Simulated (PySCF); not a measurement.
Positional isomers: benzothiophene methyl+silyl. All species are isolated molecules in the gas phase. Strings in code marks are SMILES.

The S1 excitation (TDA) from two functionals at the same geometries (B3LYP-D3(BJ)/def2-SVP), both in PySCF: PBE-D3(BJ)/def2-TZVP and B3LYP-D3(BJ)/def2-TZVP. B3LYP has the VWN-RPA correlation part, as in Gaussian. Excitations are Tamm–Dancoff values on a coarser integration grid. The basis has no diffuse functions, so Rydberg states are missing or too high.

```csv
species,PBE-D3(BJ)/def2-TZVP (eV)
`c1cc2sc(c(c2cc1)C)[SiH3]`,4.06
`Cc1cc([SiH3])cc2ccsc12`,4.24
`c12cc(c(cc1ccs2)[SiH3])C`,4.24
`c1cc(c2sccc2c1[SiH3])C`,4.20
```

### Question
What does B3LYP-D3(BJ)/def2-TZVP give for each?

### Answer

- `c1cc2sc(c(c2cc1)C)[SiH3]`: 4.40
- `Cc1cc([SiH3])cc2ccsc12`: 4.51
- `c12cc(c(cc1ccs2)[SiH3])C`: 4.51
- `c1cc(c2sccc2c1[SiH3])C`: 4.50
Over these rows, drawn at random from the members with no instability flagged (it was tested for open shells, ions and some series alone), PBE minus B3LYP-D3(BJ): mean -0.30 eV, from -0.34 eV to -0.27 eV.
